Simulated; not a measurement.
Values are calculated unless marked as measured or tabulated.
Valence configurations of Cf3+ (all share [Rn]). Code: a radial shooting solver on a logarithmic mesh with Libxc functionals. Model: Dirac Kohn-Sham, PBE, spin-unpolarised, spherical densities, point nucleus; open shells fill j = l - 1/2 first. Energies are relative to 5f9; eigenvalues in eV.

| valence | E (eV) | e(5f5/2) | e(5f7/2) | e(6d3/2) | e(7p1/2) | e(7s1/2) |
|---|---|---|---|---|---|---|
| 5f9 | 0.000 | -33.291 | -31.563 | - | - | - |
| 5f8.5 6d0.5 | 4.152 | -35.436 | -33.662 | -24.699 | - | - |
| 5f8.5 7s0.5 | 4.355 | -36.485 | -34.707 | - | - | -24.907 |
| 5f8 6d1 | 8.973 | -37.623 | -35.803 | -25.473 | - | - |
| 5f8 7s1 | 9.824 | -39.784 | -37.955 | - | - | -25.865 |
| 5f8 7p1 | 15.325 | -40.715 | -38.883 | - | -20.890 | - |
| 5f7 6d2 | 20.723 | -42.103 | -40.192 | -26.995 | - | - |
| 5f7 7s2 | 24.303 | -46.643 | -44.713 | - | - | -27.782 |
| 5f6.5 6d2 7s0.5 | 28.597 | -45.523 | -43.562 | -28.506 | - | -26.577 |
| 5f7 7p2 | 36.117 | -48.443 | -46.508 | - | -22.849 | - |

NIST lists [Rn] 5f9 as the ground configuration; this level of theory agrees among the configurations tried. The energies are those of spherical spin-averaged densities, not of single terms.

Timing: 10 timed runs behind this took 0.24 to 0.26 s of wall time each (median 0.25 s), on one thread (processor not recorded).
